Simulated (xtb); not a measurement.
H$_{4}$O$_{4}$Ti (SMILES [OH][Ti]([OH])([OH])[OH]), singlet, from a rough starting geometry (GFN-xTB shapes and energies of metal compounds can be far from the true ones).

The xtb input:
```
$ xtb mol.xyz --gfn 2 --opt vtight --json

# file mol.xyz
9

Ti     0.07126093    -0.06378406    -0.02312455
O      1.42475740    -0.36310173    -1.10709675
H      2.30027939    -0.15728021    -1.20340872
O      0.48107879     0.02200963     1.57969290
H      0.52400672     0.85607810     2.19514560
O     -0.74183016     1.45254799    -0.45083052
H     -1.30293045     1.50480496    -1.27283226
O     -1.19519564    -1.37505989    -0.17235993
H     -1.56102636    -1.86698858     0.41474987
```

### Question
What does this run give for the total energy at the end of the optimisation, dipole moment, HOMO-LUMO gap?

### Answer

```
Quantity                                           Value
-------------------------------------------  -----------
total energy at the end of the optimisation  -20.0576 Eh
dipole moment                                     0.02 D
HOMO-LUMO gap                                    4.82 eV
```
